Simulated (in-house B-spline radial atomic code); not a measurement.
**The actinium ion Ac⁵⁺: 2s2 2p6 3s2 3p6 3d10 4s2 4p6 4d10 4f14 5s2 5p6 5d10 6s2 6p6 (with a hole in an inner shell)**

All numbers are computed (Dirac-Hartree-Fock, average of configuration; Fermi nucleus of rms radius 5.66974 fm) with a B-spline radial code for spherical atoms, not measured.

Effective charges: Z_r = [3n² - l(l+1)]/(2<r>) from the radius, Z_e = n√(-2ε) from the energy, and Slater's rules. Values are occupation-weighted means over j. An effective charge above Z reflects the relativistic contraction of the inner shells.

```
shell  electrons   ε (eV)  <r> (bohr)     Z_r    Z_e  Slater
   2s          2   -20898      0.0584  102.74  78.38   86.55
   2p          6   -18046     0.05361   93.26  72.84   86.55
   3s          2  -5392.8      0.1512   89.29  59.73   79.75
   3p          6  -4551.9      0.1531   81.66  54.87   79.75
   3d         10  -3621.4      0.1403   74.85  48.94   69.85
   4s          2  -1449.7      0.3287   73.01  41.29   63.25
   4p          6  -1161.2      0.3482   66.06  36.95   63.25
   4d         10  -807.33      0.3628   57.88  30.81   51.85
   4f         14  -440.37      0.3615   49.79  22.76   40.45
   5s          2     -376      0.6918   54.20  26.28   33.35
   5p          6  -281.75      0.7643   47.76  22.75   33.35
   5d         10  -161.27      0.8981   38.41  17.21   19.85
   6s          2  -104.75       1.489   36.27  16.65   13.25
   6p          6    -76.5       1.714   30.92  14.23   13.25
```

The least bound orbital is 6p3/2 at -73.08 eV, and it is also the most diffuse (<r> = 1.768 bohr).

Spin-orbit splittings of the orbital energies (j = l + 1/2 above j = l - 1/2 when positive): 2p 3523 eV, 3p 817.5 eV, 3d 170.9 eV, 4p 214.7 eV, 4d 41.2 eV, 4f 10.5 eV, 5p 50.06 eV, 5d 7.914 eV, 6p 10.26 eV.

Time and hardware: the calculation behind this took 1.5 s of wall time on one thread (processor not recorded).
